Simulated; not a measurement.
Consider the redistribution: `[CH3][AlH][O][SiH](F)F` + `CN([SiH3])[SiH2]O` → `CN([SiH2]O)[SiH](F)F` + `[CH3][AlH][O][SiH3]`.

Program: an electronic-structure code. Geometries: PBE0-D4/def2-TZVP. ΔE: electronic, gas phase. CCSD(T)/CBS is the MP2 limit (def2-TZVPP, def2-QZVPP) plus CCSD(T) − MP2 in def2-TZVPP, frozen cores. DFT in def2-TZVPP. B3LYP here is the variant with VWN-RPA as its local correlation; programs differ in this. Each species was taken in one conformer, which may not be the lowest.

Task: Is it downhill or uphill in electronic energy at CCSD(T)/CBS, and by how much? (An estimate is asked.)

Result: Computed: Uphill: ΔE = +0.11 eV.

Task: What do these levels give: r2SCAN-D4, PBE0-D4, B3LYP-D4, ωB97X-V, ωB97M-V, B2PLYP, PBE0, MP2/def2-TZVPP, CCSD/def2-TZVPP, CCSD(T)/def2-TZVPP, HF/def2-QZVPP, SCS-MP2/def2-QZVPP? (An estimate is asked.)

Result: the program gave: r2SCAN-D4 0.10, PBE0-D4 0.11, B3LYP-D4 0.10, ωB97X-V 0.09, ωB97M-V 0.10, B2PLYP 0.10, PBE0 0.11, MP2/def2-TZVPP 0.11, CCSD/def2-TZVPP 0.11, CCSD(T)/def2-TZVPP 0.11, HF/def2-QZVPP 0.10, SCS-MP2/def2-QZVPP 0.10 eV.

Largest T1 diagnostic among the species: 0.012.

Wall-clock time of a run on species here: PBE0-D4/def2-TZVP vibrational analysis, 3.6 min. It ran on 2 threads (processor not recorded). Development build of the program.
